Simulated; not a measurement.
Reactions of `COB(S)S`.

Computed with an electronic-structure code on PBE0-D4/def2-TZVP structures; ΔE is electronic, products minus reactants. CCSD(T)/CBS is the MP2 limit (def2-TZVPP, def2-QZVPP) plus CCSD(T) − MP2 in def2-TZVPP, frozen cores. This one scheme is used for every species. DFT in def2-TZVPP. Open shells (•) are unrestricted, without spin–orbit coupling. One conformer a species, not always the lowest.

| reaction | ωB97M-V (eV) | MP2/CBS(def2) (eV) | CCSD(T)/CBS(def2) (eV) |
| --- | --- | --- | --- |
| `COB(S)S` → `S[B]S`• + `C[O]`• | 5.85 | 6.34 | 5.92 |
| `COB(S)S` + H₂ → `SBS` + CH₃OH | 0.97 | 1.03 | 0.96 |
| `COB(S)S` + HCl → `COB(S)Cl` + H₂S | -0.26 | -0.22 | -0.22 |
| `COB(S)S` + H₂O → `COB(O)S` + H₂S | -0.65 | -0.50 | -0.57 |
| `COB(S)S` + H₂O → `OB(S)S` + CH₃OH | 0.08 | 0.16 | 0.13 |
| `COB(S)S` + `O[SiH3]` → `[SiH3]OB(S)S` + CH₃OH | 0.06 | 0.07 | 0.05 |
| `COB(S)S` + CH₃OH → `COB(S)OC` + H₂S | -0.69 | -0.59 | -0.65 |
| `COB(S)S` → `SBS` + `C=O` | 2.27 | 2.35 | 2.25 |
| `COB(S)S` + H–F → `FB(S)S` + CH₃OH | -0.04 | 0.10 | 0.04 |
| `COB(S)S` + `C[SiH2]P` → `CC[SiH2]P` + `OB(S)S` | -0.38 | -0.44 | -0.40 |

Largest T1 diagnostic: 0.019, for `C[O]`•.

Wall-clock times of runs on species here: PBE0-D4/def2-TZVP vibrational analysis (15 runs), 0.15 s to 2.8 min each. They ran on 2 to 4 threads of various AMD EPYC, Arm Neoverse and Intel Xeon processors (where recorded). Some shared hosts; development build.
